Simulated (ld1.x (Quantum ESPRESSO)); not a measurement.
## PBE TM dataset for Es, scalar-relativistic all-electron reference.

Es, norm-conserving Troullier–Martins (Kleinman–Bylander form), made with ld1.x (Quantum ESPRESSO) 7.5 (PBE, scalar-relativistic). Core [Xe] 4f14 5d10 5f10, reference 6s2 6p6 6d1 7s0 7p0 (charge +2). Waves: 6p (bound): rc 2.35 bohr; 6d (bound): rc 2.95 bohr; 6s (bound): rc 1.55 bohr. Local part: the s channel. Core correction: Bessel-smoothed model core inside 1.00 bohr.

Poles of the logarithmic derivatives, all-electron (AE) and pseudo (PS). s: poles at -5.6, 0.3 (AE) and -5.6, 0.1 (PS) Ry. p: poles at -3.0, 1.9 (AE) and -3.0, 1.7 (PS) Ry. d: poles at -0.5, 4.4 (AE) and -0.5, 4.0 (PS) Ry. Test radius 3.19 bohr.

- Cutoffs needed: 60 Ry and 110 Ry (the cutoffs (Ry, on a coarse ladder) from which the occupation-weighted sum of valence levels, in a spherical-Bessel basis at the reference potential, stays within 10 and 1 mRy of its value at 400 Ry)
- Ghost test: no extra level below or beside the all-electron valence levels (p, d, s, f tested) (spherical-Bessel basis up to 400 Ry, 20 bohr box)
- Largest excitation error: +481 meV (all-electron minus pseudo) for 6s2 6p6 6d0 7s2 7p0, out of 7 test configurations

Cost: the calculation behind this took 2 s (wall time) on one thread (processor not recorded).
